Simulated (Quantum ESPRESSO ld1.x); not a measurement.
These are the eigenvalues of the occupied orbitals of an atom or ion with whole-number occupations (eV). Method: Dirac Kohn-Sham, exchange-only B88, spin-unpolarised, spherical densities, point nucleus; computed with ld1.x of Quantum ESPRESSO 7.5.

orbital  eigenvalue
1s1/2       -130511
2s1/2      -28730.2
2p1/2      -27935.4
2p3/2      -23396.9
3s1/2      -10674.6
3p1/2      -10341.8
3p3/2      -9203.73
3d3/2      -8730.17
3d5/2      -8495.67

Which element is it, and in what charge state? The configuration may be excited. Open shells, if any, fill j = l - 1/2 first.

Answer. Z = 95, americium, charge +70: Am70+ in [Ar] 3d7. The list shows which subshells hold electrons but not how many an open one holds; the 1s level, -4796.2 hartree, gives Z - s = 97.9 by -(Z - s)^2/2, which with screening and relativity narrows Z to a few neighbours, and the depths of the outer levels then fix element, charge and occupations together.

Cost: the run behind this took 0.67 s of wall time on one thread of Intel Xeon at 2.6 GHz. The host was shared with other jobs.
